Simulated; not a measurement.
Start from `O=CC1(O)CC1` and change one atom or group to get `BC1(O)CC1`.

PBE0-D4/def2-TZVP geometries, multiplicity 1. Each molecule was computed in one conformer, which needn't be the lowest.

| property | `O=CC1(O)CC1` |
| --- | --- |
| LUMO energy (PBE0/def2-TZVPP) / eV | -0.94 |
| HOMO–LUMO gap (B3LYP/def2-TZVPP) / eV | 6.04 |
| HOMO energy (ωB97M-V/def2-TZVPP) / eV | -9.76 |
| HOMO energy (PBE0/def2-TZVPP) / eV | -7.48 |
| size of the dipole moment (PBE/def2-TZVPP) / D | 2.48 |
| LUMO energy (B3LYP/def2-TZVPP) / eV | -1.22 |

Problem. What does the change do to each property? (Best estimate.)

Solution. The program gave:
```csv
property,`BC1(O)CC1`,shift
LUMO energy (PBE0/def2-TZVPP) / eV,0.53,1.47
HOMO–LUMO gap (B3LYP/def2-TZVPP) / eV,7.39,1.35
HOMO energy (ωB97M-V/def2-TZVPP) / eV,-9.55,0.21
HOMO energy (PBE0/def2-TZVPP) / eV,-7.33,0.15
size of the dipole moment (PBE/def2-TZVPP) / D,1.21,-1.27
LUMO energy (B3LYP/def2-TZVPP) / eV,0.28,1.50
```

With PBE0 the HOMO rises by 0.15 eV and the LUMO rises by 1.47 eV, so the gap widens by about 1.32 eV. PBE moves the HOMO by -0.05 eV and ωB97M-V by 0.21 eV. Dipoles are sizes alone; their direction can turn.

B3LYP here is the variant with VWN-RPA as its local correlation; programs differ in this.

Positive LUMOs are unbound, so they and the gaps depend on the basis.

Wall-clock times of runs on species here (12 atoms): PBE0-D4/def2-TZVPP single point (2 runs), 2.5 to 5.5 s each; wB97M-V/def2-TZVPP single point (2 runs), 10 s each; PBE0-D4/def2-TZVP relaxation (2 runs), 30 to 40 s each. They ran on 4 threads of Arm Neoverse V1 or Intel Xeon Platinum 8488C. The hosts were shared, so the times are rough. The program was a development build.
